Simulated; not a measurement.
**Ligand exchange: C2H3BrO + SiH2(CH3)(NH2) → C2H5NO + SiH2(CH3)Br**

Species: C2H3BrO (acetyl bromide) `CC(=O)Br`, singlet; SiH2(CH3)(NH2), singlet; C2H5NO (acetamide) `CC(N)=O`, singlet; SiH2(CH3)Br, singlet. The partners trade Br for NH2: C–Br and Si–NH2 bonds give way to C–NH2 and Si–Br.

Shapes, held fixed at every level: PBE0-D4/def2-TZVP. Flexible molecules stand in one conformer, not always the lowest. Programs: an electronic-structure code. The zero-point and thermal change to 298 K, harmonic and unscaled (PBE0-D4/def2-TZVP), is +5.5 kJ/mol.

| level | kind | ΔH(298 K) (kJ/mol) | less CCSD(T)/def2-TZVPP | core time (sum over the molecules) |
| --- | --- | --- | --- | --- |
| HF/def2-SVP | Hartree–Fock | -124.4 | -44.7 | – |
| r2SCAN0-D4/def2-TZVPP | global hybrid | -92.6 | -12.9 | 33 s |
| wB97M-V/def2-TZVPP | range-separated hybrid | -88.2 | -8.5 | 72 s |
| wB97X-V/def2-TZVPP | range-separated hybrid | -91.8 | -12.1 | 53 s |
| MP2/def2-TZVPP | perturbation theory | -79.1 | +0.6 | – |
| CCSD(T)/def2-SVP | coupled cluster or CI | -97.4 | -17.7 | 25 s |
| CCSD(T)/def2-TZVPP | coupled cluster or CI | -79.7 | 0.0 | 7.3 min |

The highest level, CCSD(T)/def2-TZVPP, gives ΔH(298 K) = -79.7 kJ/mol; the levels span -124.4 to -79.1. The column of differences is taken from that level and isn't an error. No measured value is set beside it here. Relativity is left out for Br unless named. Correlated rows may include outer-core shells of Br, which these sets cover unevenly. Core time is wall time times threads, on shared x86 and Arm servers, and rough.

Run times: 24 timed runs behind this (inputs of 7 to 10 atoms) took 1.4 to 96 s of wall time each (median 4.6 s), on 2 to 4 threads of Arm Neoverse V1 or Intel Xeon Platinum 8375C (where recorded). For example: CCSD(T)/def2-SVP single point (4 runs), 1.4 to 2.7 s each; PBE0-D4/def2-TZVP vibrational analysis (4 runs), 42 to 96 s each. This isn't a like-for-like benchmark. Some hosts were shared, so the times are rough. The program was a development build.
